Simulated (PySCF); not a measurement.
Simulated characterisation data

Equivalent nuclei averaged, no solvent model, one computed conformer, relativity neglected. PBE0/pcSseg-1 with gauge-including orbitals; structure optimised with GFN2-xTB; PySCF.

Referencing at the same level of theory: TMS for 1H and 13C. Splittings of carbon signals by F and P are missing where no couplings were computed. Where no couplings were computed, multiplicities follow the n + 1 count of equivalent neighbours, and m marks all less simple cases (inequivalent or close neighbours, rings, F or P nearby). Shifts are as computed. Against solution values, carbons near 30 ppm lie about +3 ppm off and those near 130 ppm about +5 ppm; carbons on Cl a further +6 ppm. Of 1211 compounds with measured shifts, 218 miss one by over three times the rms of a fit or turn the order of signals round; such compounds aren't used in these exercises. Carbons bonded to Cl come out too deshielded.

Compound 1 (C$_{4}$H$_{5}$ClO$_{2}$). 1H NMR (400 MHz, computed): δ 6.93 (s, 1H), 5.59 (s, 1H), 3.76 (s, 3H). 13C{1H} NMR (computed): δ 163.1 (CH), 120.1 (C), 112.6 (CH), 58.5 (CH3). Structure: `CO[C@H]1OC=C1Cl`.

Compound 2 (C$_{4}$H$_{9}$N$_{3}$Si). 1H NMR (400 MHz, computed): δ 7.95 (s, 1H), 4.64 (q, 2H), 4.61 (s, 3H), 1.47 (t, 3H). 13C{1H} NMR (computed): δ 148.5 (CH), 127.0 (C), 46.6 (CH2), 20.0 (CH3). Structure: SMILES n1(CC)nncc1[SiH3].

Compound 3 (C$_{8}$H$_{10}$FP). 1H NMR (400 MHz, computed): δ 7.55 (m, 1H), 7.41 (m, 1H), 7.41 (m, 1H), 7.27 (m, 1H), 1.31 (m, 6H). 13C{1H} NMR (computed): δ 173.4, 139.7, 134.5, 133.6, 129.4, 119.9, 16.5. Structure: `FC1=CC=CC=C1P(C)C`.

Compound 4 (C$_{5}$H$_{9}$N$_{3}$O). 1H NMR (400 MHz, computed): δ 4.06 (s, 3H), 4.02 (s, 3H), 2.37 (s, 3H). 13C{1H} NMR (computed): δ 166.2, 132.8, 57.9, 41.2, 11.5. Structure: SMILES COc1nn(C)nc1C.

Run times: 4 timed runs behind this (PBE0/pcSseg-1 NMR shielding; inputs of 12 to 20 atoms) took 28 s to 1.9 min of wall time each, on one thread of Arm Neoverse V2 (where recorded). Some hosts were shared, so the times are rough.
